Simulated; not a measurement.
Consider the cleavage of the Si–Si bond: `[SiH3][SiH2]O[SiH2]S` + `C[O][Mg][OH]` → `C[O][Mg][O][SiH3]` + `[SiH3]O[SiH2]S`.

Isolated molecules relaxed with PBE0-D4/def2-TZVP; ΔE leaves out vibrations. CCSD(T)/CBS is the MP2 limit (def2-TZVPP, def2-QZVPP) plus CCSD(T) − MP2 in def2-TZVPP, frozen cores. DFT in def2-TZVPP. For Mg outer-core shells are correlated without core-valence functions, which leaves a few kJ/mol of doubt a bond. Each species was taken in one conformer, which may not be the lowest.

| level | ΔE (eV) |
| --- | --- |
| PBE-D4 | -1.01 |
| HF/def2-QZVPP | -1.69 |
| MP2/CBS(def2) | -1.42 |
| CCSD/CBS(def2) | -1.39 |

Task: What does CCSD(T)/CBS give? (Estimate.)

Result: Computed: -1.35 eV. The listed levels differ from it by 0.34, -0.34, -0.07, -0.04 eV.

Largest T1 diagnostic among the species: 0.012.

The D4 term adds +0.08 eV with B3LYP and +0.05 eV with PBE0; it sums over pairs of atoms, weighted by their polarisabilities, and B3LYP, whose exchange is more repulsive, gets the larger term. In def2-TZVPP, CCSD(T) changes the Hartree–Fock value by +0.31 eV (the triples alone add +0.04 eV) and MP2 changes it by +0.24 eV. From PBE to PBE0 (25 % exact exchange), in def2-TZVPP and without D4, ΔE moves by −0.10 eV.

B3LYP here is the variant with VWN-RPA as its local correlation; programs differ in this.

CCSD(T)/CBS has its own doubt, a few kJ/mol and more with outer-core shells, so smaller differences from it don't rank the levels.

Wall times of runs on species here (8 to 13 atoms): PBE-D4/def2-TZVPP single point (4 runs), 1.7 to 4 s each on 2 to 4 threads; CCSD(T)/def2-TZVPP single point (4 runs), 2.1 s to 16 min each on 2 to 4 threads, plus one NVIDIA H100 GPU for one of the runs. They ran on various AMD EPYC, Arm Neoverse and Intel Xeon processors. The hosts and some GPUs were shared, and the program was a development build.
